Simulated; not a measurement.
The gradient vanishes at this geometry of CH5NSi (drawn as [H]/N=C/[SiH3]) (point group Cs).

```xyz
8

H      2.5138    -0.5366     0.0952
N      1.5152    -0.7867     0.0031
C      0.7629     0.2472     0.0768
Si    -1.1196    -0.0020    -0.0706
H      1.1653     1.2713     0.2221
H     -1.8064     1.3226     0.0413
H     -1.4396    -0.6162    -1.3937
H     -1.5916    -0.8994     1.0257
```
Charge 0, spin multiplicity 1.

Question: Is this stationary point a minimum or a saddle point for PBE-D3(BJ)/def2-TZVP, restricted as run? Give the evidence from the Hessian.

Answer: First-order saddle, 96i cm⁻¹. Vibrational wavenumbers (cm⁻¹): 96i, 264, 470, 579, 700, 714 (the lowest ones). The lowest imaginary mode moves mainly H8, H7, H6, H5. Stepping along it and relaxing lowers the energy by 2.64 kJ/mol: the bonds are kept (that point against this one: another conformation, H–Si–C–N torsions 0/121/122° against 60/180°), and the point group is then Cs (minimum). The finite-difference Hessian keeps the D3 coordination weights fixed.
